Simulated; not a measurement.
The numbers below are computed, except where a source is named.
Ts, 117 electrons, occupied as [Rn] 5f14 6d10 7s2 7p5 (a chosen configuration; the ground configuration is not known). Code: a radial shooting solver on a logarithmic mesh with Libxc functionals. Model: Dirac Kohn-Sham, LDA (Slater exchange, Perdew-Wang correlation), spin-unpolarised, spherical densities, point nucleus; open shells are shared between the two j in proportion to 2j + 1.

X-ray form factor f0, the Fourier transform of the density (f0(0) = 117):

| sin(theta)/lambda (1/angstrom) | f0 (electrons) |
|---|---|
| 0.05 | 115.277 |
| 0.1 | 110.951 |
| 0.15 | 105.516 |
| 0.2 | 99.912 |
| 0.25 | 94.499 |
| 0.3 | 89.394 |
| 0.4 | 80.231 |
| 0.5 | 72.423 |
| 0.6 | 65.779 |
| 0.8 | 55.171 |
| 1 | 47.223 |
| 1.25 | 39.959 |
| 1.5 | 34.655 |
| 2 | 26.868 |

The calculation behind this took 0.33 s (wall time) on one thread (processor not recorded).
